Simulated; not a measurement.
The first iterations of a band of CH7BFN (11 atoms, charge 0, multiplicity 1).

These are results of RKS LDA/6-31G* in the program, not measurements.

```
movable images  : 7
climbing image  : yes
spring          : 5.0 eV/Å²
optimiser       : quadratic models (default)
start path      : straight line
force threshold : 0.03 eV/Å
iteration limit : 60
end points      : relaxed
```

Image 0:

```xyz
11
Properties=species:S:1:pos:R:3
B 0.089 0.127 0.192
F 0.196 -0.614 1.366
C 1.373 0.070 -0.748
H 1.500 -0.953 -1.150
H 1.312 0.741 -1.628
H 2.313 0.308 -0.206
H -0.998 -0.004 -0.377
N 0.018 1.668 0.769
H 0.908 1.901 1.240
H -0.148 2.351 0.016
H -0.742 1.743 1.463
```

Image 8:

```xyz
11
Properties=species:S:1:pos:R:3
B 0.111 0.752 -0.354
F -0.301 -0.531 1.673
C 1.453 0.067 -0.730
H 1.357 -1.033 -0.681
H 1.708 0.306 -1.782
H 2.311 0.368 -0.099
H -0.943 0.490 -0.882
N 0.091 1.825 0.580
H 0.959 2.234 0.939
H -0.725 2.428 0.704
H -0.199 0.432 1.568
```

| iteration | highest image above the first end (eV) | largest band force component (eV/Å) |
| --- | --- | --- |
| 1 | 2.791 | 10.302 |
| 2 | 1.381 | 2.454 |
| 3 | 1.221 | 2.509 |

**Question.** Does the band converge within its limit, and where does its top end?

**Answer.** The forces met the threshold. It ended after 10 iterations with the highest image 1.197 eV above the first end. Another band between the same ends (7 images) ends at a top of the same energy, where a vibrational analysis finds 1 clearly imaginary mode. The orbitals stay closed-shell, which can raise the energy where a bond breaks towards radicals; this wasn't checked here.

Run time: 110 s on 1 thread of Arm Neoverse V1, on a shared host, peak memory 0.1 GiB.
